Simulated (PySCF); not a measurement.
Isomers of C6H8F3OP, mass 184.026 u with the commonest isotopes. Level of theory: PBE0/pcSseg-1 in PySCF (dipole) on a GFN2-xTB geometry, gas phase. One conformer each, none proved a minimum here; rigid rotors.

Question: Order these by rotational constant C, largest first.
A. `[CH2:1]=[C:2]([CH3:3])[P:4]([C:5]([CH3:6])=[O:7])[C:8]([F:9])([F:10])[F:11]` with C1–C2–P4–C5 -119°, C2–P4–C5–C6 -155°
B. `[CH3:1][CH:2]([CH3:3])[P@:4]1(=[O:5])[CH:6]=[C:7]1[C:8]([F:9])([F:10])[F:11]` with C1–C2–P4–O5 -175°
C. `[CH:1]#[C:2][P@@:3](=[O:4])([CH2:5][CH2:6][CH3:7])[C:8]([F:9])([F:10])[F:11]` with C2–P3–C5–C6 -176°, P3–C5–C6–C7 176°
D. `[O:1]=[P:2]1([C:3]([F:4])=[C:5]([F:6])[F:7])[CH2:8][CH2:9][CH2:10][CH2:11]1` with O1–P2–C3–F4 -108°, O1–P2–C8–C9 -143°, P2–C8–C9–C10 40°, C8–C9–C10–C11 -52°, C9–C10–C11–P2 37°
E. `[CH3:1][C:2]#[C:3][P@@H:4](=[O:5])[CH2:6][CH2:7][C:8]([F:9])([F:10])[F:11]` with C3–P4–C6–C7 -162°, P4–C6–C7–C8 -72°

Answer: A (683.0 MHz), D (626.2 MHz), C (604.2 MHz), B (513.4 MHz), E (384.0 MHz).

Question: Order these by rotational constant B, largest first.
A. `[CH:1]#[C:2][P@@:3](=[O:4])([CH2:5][CH2:6][CH3:7])[C:8]([F:9])([F:10])[F:11]` with C2–P3–C5–C6 -176°, P3–C5–C6–C7 176°
B. `[O:1]=[P:2]1([C:3]([F:4])=[C:5]([F:6])[F:7])[CH2:8][CH2:9][CH2:10][CH2:11]1` with O1–P2–C3–F4 -108°, O1–P2–C8–C9 -143°, P2–C8–C9–C10 40°, C8–C9–C10–C11 -52°, C9–C10–C11–P2 37°
C. `[CH3:1][CH:2]([CH3:3])[P@:4]1(=[O:5])[CH:6]=[C:7]1[C:8]([F:9])([F:10])[F:11]` with C1–C2–P4–O5 -175°
D. `[CH3:1][C:2]#[C:3][P@@H:4](=[O:5])[CH2:6][CH2:7][C:8]([F:9])([F:10])[F:11]` with C3–P4–C6–C7 -162°, P4–C6–C7–C8 -72°
E. `[CH2:1]=[C:2]([CH3:3])[P:4]([C:5]([CH3:6])=[O:7])[C:8]([F:9])([F:10])[F:11]` with C1–C2–P4–C5 -119°, C2–P4–C5–C6 -155°

Answer: E (967.2 MHz), A (751.3 MHz), B (683.0 MHz), C (584.6 MHz), D (404.0 MHz).

Question: Order these by out-of-plane moment Σ m c² = (Ia + Ib − Ic)/2, largest first.
A. `[CH3:1][C:2]#[C:3][P@@H:4](=[O:5])[CH2:6][CH2:7][C:8]([F:9])([F:10])[F:11]` with C3–P4–C6–C7 -162°, P4–C6–C7–C8 -72°
B. `[CH3:1][CH:2]([CH3:3])[P@:4]1(=[O:5])[CH:6]=[C:7]1[C:8]([F:9])([F:10])[F:11]` with C1–C2–P4–O5 -175°
C. `[CH2:1]=[C:2]([CH3:3])[P:4]([C:5]([CH3:6])=[O:7])[C:8]([F:9])([F:10])[F:11]` with C1–C2–P4–C5 -119°, C2–P4–C5–C6 -155°
D. `[CH:1]#[C:2][P@@:3](=[O:4])([CH2:5][CH2:6][CH3:7])[C:8]([F:9])([F:10])[F:11]` with C2–P3–C5–C6 -176°, P3–C5–C6–C7 176°
E. `[O:1]=[P:2]1([C:3]([F:4])=[C:5]([F:6])[F:7])[CH2:8][CH2:9][CH2:10][CH2:11]1` with O1–P2–C3–F4 -108°, O1–P2–C8–C9 -143°, P2–C8–C9–C10 40°, C8–C9–C10–C11 -52°, C9–C10–C11–P2 37°

Answer: D (132.55 u·Å²), E (128.90 u·Å²), C (115.44 u·Å²), B (87.95 u·Å²), A (66.40 u·Å²).

```csv
SMILES,point group,Ia (u·Å²),Ib (u·Å²),Ic (u·Å²),κ,μa (D),μb (D),μc (D)
CC#C[P@@H](=O)CCC(F)(F)F,C1,198.13,1250.80,1316.13,-0.98,3.44,4.00,0.77
C#C[P@@](=O)(CCC)C(F)(F)F,C1,428.86,672.71,836.48,-0.49,1.19,2.02,3.52
C=C(C)P(C(C)=O)C(F)(F)F,C1,448.27,522.52,739.90,0.28,0.08,0.04,0.21
O=P1(C(F)=C(F)F)CCCC1,C1,324.82,739.98,807.00,-0.88,2.35,1.01,3.46
CC(C)[P@]1(=O)C=C1C(F)(F)F,C1,295.82,864.50,984.42,-0.88,2.16,3.46,1.57
```

Timing: 5 timed runs behind this (PBE0/pcSseg-1 NMR shielding; inputs of 19 atoms) needed 48 s to 2.5 min of wall time each (median 90 s), on one thread of Arm Neoverse V1 (where recorded). Some hosts were shared, so the times are rough.
